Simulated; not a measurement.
Q: The mean radii <r> (bohr) of the occupied orbitals of an atom or ion are listed with their occupations. Method: scalar-relativistic Kohn-Sham, LDA (Slater exchange, VWN5 correlation), spin-polarised, spherical densities, finite nucleus; Fermi nuclear charge, rms radius of each element as measured or else 0.836 A^(1/3) + 0.57 fm; computed with a radial shooting solver on a logarithmic mesh with Libxc functionals.

orbital  occ.      <r>
1s down     1  0.01201
1s up       1  0.01201
2s up       1  0.05035
2s down     1  0.05035
2p up       3  0.04812
2p down     3  0.04812
3s up       1   0.1302
3s down     1   0.1302
3p up       3   0.1364
3p down     3   0.1364
3d up       5   0.1247
3d down     5   0.1246
4s up       1   0.2792
4s down     1   0.2792
4p up       3   0.3044
4p down     3   0.3044
4d up       5   0.3142
4d down     5   0.3141
4f up       7   0.3031
4f down     7   0.3030
5s up       1   0.5590
5s down     1   0.5585
5p up       3   0.6265
5p down     3   0.6260
5d up       5   0.6996
5d down     5   0.6992
6s up       1    1.043
6s down     1    1.044
5f up       2   0.8083

Name the element and its charge. Open shells, if any, are filled with parallel spins first.

A: Z = 100, fermium, charge +18: Fm18+ in [Hg] 5f2. The 1s radius gives Z: for a bare nucleus <r> = (2 gamma + 1)/(2Z) with gamma = sqrt(1 - (Z/c)^2), 0.01184 bohr for Z = 100, and screening makes it slightly larger (0.01201 here). The occupations add up to 82, and the charge is Z minus that.

Timing: the run behind this took 0.3 s of wall time on one thread (processor not recorded).
